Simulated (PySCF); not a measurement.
PySCF 2.14 output of an unrestricted CAM-B3LYP calculation on a single atom or ion in cc-pVDZ-X2C (9s8p6d4f1g, 100 functions), with scalar relativity by spin-free X2C-1e:

```
SCF conv_tol = 1e-09
number electrons alpha = 47  beta = 43
    T. Yanai, D. P. Tew, and N. C. Handy.,  Chem. Phys. Lett. 393, 51 (2004)
cycle= 1 E= -27984.193028181  delta_E= -0.00863  |g|= 0.0324  |ddm|= 0.324
cycle= 2 E= -27984.1931946786  delta_E= -0.000166  |g|= 0.00967  |ddm|= 0.0618
cycle= 3 E= -27984.1932084234  delta_E= -1.37e-05  |g|= 0.00441  |ddm|= 0.0118
cycle= 4 E= -27984.1932124985  delta_E= -4.08e-06  |g|= 0.000586  |ddm|= 0.00865
cycle= 5 E= -27984.1932127135  delta_E= -2.15e-07  |g|= 5.4e-05  |ddm|= 0.00111
cycle= 6 E= -27984.1932127158  delta_E= -2.26e-09  |g|= 8.4e-06  |ddm|= 0.000231
cycle= 7 E= -27984.193212716  delta_E= -1.96e-10  |g|= 1.84e-06  |ddm|= 0.000102
converged SCF energy = -27984.193212716  <S^2> = 6.0015907  2S+1 = 5.0006362
```

The run itself started from symmetry-adapted Hartree-Fock orbitals and held the occupation by maximum overlap, on a logarithmic radial grid, so the iterations belong to that start.

Problem. Which element, charge and spin multiplicity is this?

Solution. U²⁺ (uranium, charge +2), multiplicity 5; the state was [Rn] 5f4, one real determinant.

⟨L²⟩ = 34.01 against 42 for a pure I term, so this real determinant mixes terms. Spin-orbit coupling, absent here, splits the open shell strongly.
